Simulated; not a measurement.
Valence configurations of Cn I (all share [Rn]). All-electron calculation, scalar-relativistic Kohn-Sham, BLYP, spin-polarised, spherical densities, point nucleus; open shells are filled with parallel spins first (spin-orbit coupling, left out, can overturn this in heavy ions). Program: a radial shooting solver on a logarithmic mesh with Libxc functionals. Energies are relative to 5f14 6d10 7s2; eigenvalues in eV for spin up.

valence               E (eV)  moment (Bohr magnetons)    e(5f)    e(6d)   e(7p)    e(7s)
5f14 6d10 7s2          0.000                        0  -72.145   -7.870       -   -9.350
5f14 6d9.5 7s2 7p0.5   3.720                        1  -74.497   -9.879  -1.676  -10.883
5f14 6d10 7s1 7p1      8.599                        2  -74.784  -10.497  -2.229  -11.707
5f14 6d10 7p2         18.390                        2  -77.075  -12.445  -3.127        -
5f13 6d10 7s2 7p1     75.933                        2  -83.659  -12.564  -2.289  -12.343
5f13 6d9 7s2 7p2      86.904                        4  -88.050  -16.132  -3.424  -14.826
5f13 6d9 7s1 7p3      97.328                        6  -90.070  -18.059  -4.320  -16.464
5f13 6d9 7p4          111.01                        4  -92.408  -19.938  -4.937        -
5f12 6d10 7s2 7p2     161.23                        4  -95.175  -17.104  -3.429  -14.996
5f12 6d9.5 7s2 7p2.5  168.07                        5  -97.380  -18.866  -3.960  -16.173

A standard periodic table (an extrapolation for this element) lists [Rn] 5f14 6d10 7s2 as the ground configuration; this level of theory agrees among the configurations tried. The energies are those of spherical high-spin densities, not of single terms.

Time and hardware: 10 timed runs behind this took 0.36 to 0.39 s of wall time each (median 0.39 s), on one thread (processor not recorded).
